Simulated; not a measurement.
Fr20+, 67 electrons, occupied as [Kr] 4d10 4f14 5s2 5p5. All-electron calculation, scalar-relativistic Kohn-Sham, LDA (Slater exchange, VWN5 correlation), spin-polarised, spherical densities, finite nucleus; open shells are filled with parallel spins first (spin-orbit coupling, left out, can overturn this in heavy ions); Fermi nuclear charge, rms radius 5.6951 fm. Program: a radial shooting solver on a logarithmic mesh with Libxc functionals.

Radial electron density D(r) = 4 pi r^2 rho(r):

```
   r/bohr * D(r) (the largest magnitude, 164, reaches the edge; | marks zero)
0.0005785 |  *
0.0007532 |   *
0.0009808 |    *
 0.001277 |       *
 0.001663 |          *
 0.002165 |              *
  0.00282 |                   *
 0.003672 |                         *
 0.004781 |                               *
 0.006225 |                                    *
 0.008106 |                                        *
  0.01064 |                                        *
  0.01385 |                                      *
  0.01804 |                                    *
  0.02349 |                                      *
  0.03059 |                                             *
  0.03983 |                                                      *
  0.05186 |                                                      *
  0.06753 |                                              *
  0.08794 |                                            *
   0.1145 |                                                   *
   0.1491 |                                                 *
   0.1942 |                                   *
   0.2528 |                               *
   0.3292 |                                    *
   0.4286 |                          *
   0.5582 |            *
   0.7268 |      *
   0.9464 |  *
    1.232 |*
    1.605 *
    2.089 *
```

D(r) has 4 maxima, at r = 0.00959, 0.0456, 0.128, 0.321 bohr, and minima at 0.0189, 0.0812, 0.230 bohr, inside which lie 1.86, 10.89, 30.19 electrons.

Time and hardware: the run behind this took 0.26 s of wall time on one thread (processor not recorded).
